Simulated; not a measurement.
All-electron atom: Es LXVI in [Ar] 3d10 4s2 4p4.

Method: Dirac Kohn-Sham, LDA (Slater exchange, Perdew-Wang correlation), spin-unpolarised, spherical densities, finite nucleus; open shells fill j = l - 1/2 first; Fermi nuclear charge, rms radius 5.85 fm (estimated from 0.836 A^(1/3) + 0.57 fm); computed with a radial shooting solver on a logarithmic mesh with Libxc functionals.

Energy parts (eV):
total: -823738.51
kinetic: 1078406.62
electron-nucleus: -2024586.11
Hartree: 132421.42
exchange-correlation: -9980.45

Orbitals (lengths in bohr, moments of r in powers of bohr; <r^-3> diverges for s and p1/2; r(max) is where P^2 peaks):
| orbital | occ. | eigenvalue (eV) | r(max) | <r^-3> | <r> |
|---|---|---|---|---|---|
| 1s1/2 | 2 | -142595.1 | 0.007073 | - | 0.01221 |
| 2s1/2 | 2 | -30684.10 | 0.04325 | - | 0.05027 |
| 2p1/2 | 2 | -29859.75 | 0.03011 | - | 0.04020 |
| 2p3/2 | 4 | -24300.46 | 0.03998 | 46440 | 0.05137 |
| 3s1/2 | 2 | -10753.83 | 0.1217 | - | 0.1296 |
| 3p1/2 | 2 | -10382.51 | 0.1119 | - | 0.1209 |
| 3p3/2 | 4 | -9027.170 | 0.1307 | 12450 | 0.1397 |
| 3d3/2 | 4 | -8460.767 | 0.09956 | 2238 | 0.1196 |
| 3d5/2 | 6 | -8193.660 | 0.1044 | 1648 | 0.1250 |
| 4s1/2 | 2 | -5225.569 | 0.2567 | - | 0.2581 |
| 4p1/2 | 2 | -5059.106 | 0.2503 | - | 0.2523 |
| 4p3/2 | 2 | -4587.745 | 0.2793 | 4540 | 0.2791 |
| 4d3/2 | 0 | -4341.148 | 0.2612 | 824.5 | 0.2647 |
| 4d5/2 | 0 | -4246.490 | 0.2687 | 596.5 | 0.2717 |
| 5s1/2 | 0 | -3076.178 | 0.4510 | - | 0.4335 |

The highest occupied level is 4p3/2 at -4587.7 eV. The electron density at the nucleus is 1.116e+07 e/bohr^3. The density falls to 0.001 e/bohr^3 at r = 0.71 bohr. Summed over all electrons, <r^2> = 0.8356 bohr^2, which gives a Langevin (diamagnetic) susceptibility term of -0.662 x 10^-6 cm^3/mol.

Cost: the run behind this took 0.12 s (wall time) on one thread (processor not recorded).
